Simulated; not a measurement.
Consider the formal exchange of groups at the Sn–Al bond: `C=C[O][AlH][SnH3]` + `NCF` → `N[CH](F)[SnH3]` + `C=C[O][AlH2]`.

Program: an electronic-structure code. Geometries: PBE0-D4/def2-TZVP. ΔE: electronic, gas phase. CBS: MP2 limit from def2 TZ/QZ plus the TZ coupled-cluster correction, frozen cores. Functionals use def2-TZVPP. Elements past krypton have def2 core potentials. For Sn outer-core shells are correlated without core-valence functions, which leaves a few kJ/mol of doubt a bond. Each species was taken in one conformer, which may not be the lowest.

Problem. Is it downhill or uphill in electronic energy at CCSD(T)/CBS, and by how much? (Best estimate.)

Solution. The calculation gave: Uphill: ΔE = +88.4 kJ/mol.

Problem. What do these levels give: r2SCAN-D4, PBE0-D4, ωB97M-V, B2PLYP, MP2/def2-TZVPP, HF/def2-QZVPP? (Best estimate.)

Solution. Computed: r2SCAN-D4 88.3, PBE0-D4 94.1, ωB97M-V 82.6, B2PLYP 86.9, MP2/def2-TZVPP 85.1, HF/def2-QZVPP 95.4 kJ/mol.

Largest T1 diagnostic among the species: 0.014.

From PBE to PBE0 (25 % exact exchange), in def2-TZVPP and without D4, ΔE moves by +4.7 kJ/mol. In def2-TZVPP, CCSD(T) changes the Hartree–Fock value by −9.5 kJ/mol (the triples alone add −2.0 kJ/mol) and MP2 changes it by −10.8 kJ/mol.

Wall-clock times of runs on species here (7 to 12 atoms): PBE0-D4/def2-TZVPP single point (4 runs), 1.1 to 3.2 s each on 2 to 4 threads, plus one NVIDIA H100 GPU for one of the runs; PBE0-D4/def2-TZVP vibrational analysis (2 runs), 32 s to 2.1 min each on 2 threads. They ran on various AMD EPYC and Arm Neoverse processors. The hosts and some GPUs were shared with other jobs. The program was a development build.
